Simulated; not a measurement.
Reaction (formal exchange of groups at a C–Si bond): `ClC[SiH2][SbH2]` + propene → `C/C=C/CCl` + `[SiH3][SbH2]`

Program: an electronic-structure code. Geometries: PBE0-D4/def2-TZVP. ΔE: electronic, gas phase. CCSD(T)/CBS is the MP2 limit (def2-TZVPP, def2-QZVPP) plus CCSD(T) − MP2 in def2-TZVPP, frozen cores. DFT in def2-TZVPP. B3LYP here is the variant with VWN-RPA as its local correlation; programs differ in this. Elements past krypton have def2 core potentials. For Sb outer-core shells are correlated without core-valence functions, which leaves a few kJ/mol of doubt a bond. One conformer a species, not always the lowest.

| level | ΔE (kJ/mol) | difference from CCSD(T)/CBS |
| --- | --- | --- |
| r2SCAN-D4 | 12.7 | -4.7 |
| B3LYP-D4 | 14.2 | -3.2 |
| B2PLYP | 11.9 | -5.5 |
| PBE | 9.9 | -7.5 |
| r2SCAN | 12.1 | -5.3 |
| PBE0 | 10.4 | -7.0 |
| CCSD/def2-TZVPP | 13.3 | -4.1 |
| MP2/def2-QZVPP | 17.4 | 0.0 |
| SCS-MP2/def2-QZVPP | 15.0 | -2.4 |
| MP2/CBS(def2) | 19.0 | 1.6 |
| CCSD(T)/CBS | 17.4 | 0 |

Largest T1 diagnostic among the species: 0.014.

In def2-TZVPP, CCSD(T) changes the Hartree–Fock value by +7.0 kJ/mol (the triples alone add +0.5 kJ/mol) and MP2 changes it by +8.6 kJ/mol. The D4 term adds +5.1 kJ/mol with B3LYP and +2.9 kJ/mol with PBE0; it sums over pairs of atoms, weighted by their polarisabilities, and B3LYP, whose exchange is more repulsive, gets the larger term.

CCSD(T)/CBS has its own doubt, a few kJ/mol and more with outer-core shells, so smaller differences from it don't rank the levels.

Wall times of runs on species here (7 to 12 atoms): PBE0-D4/def2-TZVPP single point (4 runs), 1.2 to 4.1 s each; r2SCAN-D4/def2-TZVPP single point (4 runs), 1.8 to 6.5 s each; MP2/def2-QZVPP single point (3 runs), 7.5 to 28 s each; CCSD(T)/def2-TZVPP single point (4 runs), 11 s to 3.9 min each. They ran on 2 to 4 threads of Arm Neoverse V1 (where recorded). Some hosts were shared with other jobs. The program was a development build.
